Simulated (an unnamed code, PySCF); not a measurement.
Gas-phase reaction 2 R1 → P1, each structure at its B3LYP-D3(BJ)/def2-SVP stationary point, reached from a drawn start (curvature not checked).
R1, Cl3In (SMILES [Cl][In]([Cl])[Cl]) (charge 0, multiplicity 1):
```xyz
4

In     0.00004     0.00000    -0.00019
Cl     2.33682    -0.01001    -0.00927
Cl    -1.15980     2.02868    -0.00169
Cl    -1.17706    -2.01867     0.01125
```
P1, Cl6In2 (SMILES [Cl][In-]1([Cl])[Cl+][In-]([Cl])([Cl])[Cl+]1) (charge 0, multiplicity 1):
```xyz
8

In     1.8361    -0.0006     0.0014
In    -1.8361     0.0006    -0.0010
Cl     0.0010     1.7710     0.0065
Cl    -0.0010    -1.7709    -0.0001
Cl     2.8905    -0.0072     2.0837
Cl     2.8856     0.0027    -2.0834
Cl    -2.8933    -0.0009     2.0799
Cl    -2.8828     0.0051    -2.0871
```

P less R. No zero-point or thermal terms; no spin–orbit coupling.

Frozen-core correlation throughout. In cc and def2 sets filled d and f shells under p-block atoms count as core.

Run with the unnamed code with Gaussian orbitals; PySCF for the D3/D4 terms. Each number belongs to the level named beside it. Elements past Kr take the def2 small-core potentials, without spin–orbit coupling.

Problem. What reaction energy does CCSD(T)/def2-SVP give?

Solution. -35.0 kcal/mol

Problem. Give the reaction energy at the level BLYP-D4/def2-TZVPP.

Solution. -26.8 kcal/mol

Problem. What is the computed reaction energy (MP2/def2-QZVPP)?

Solution. -30.7 kcal/mol
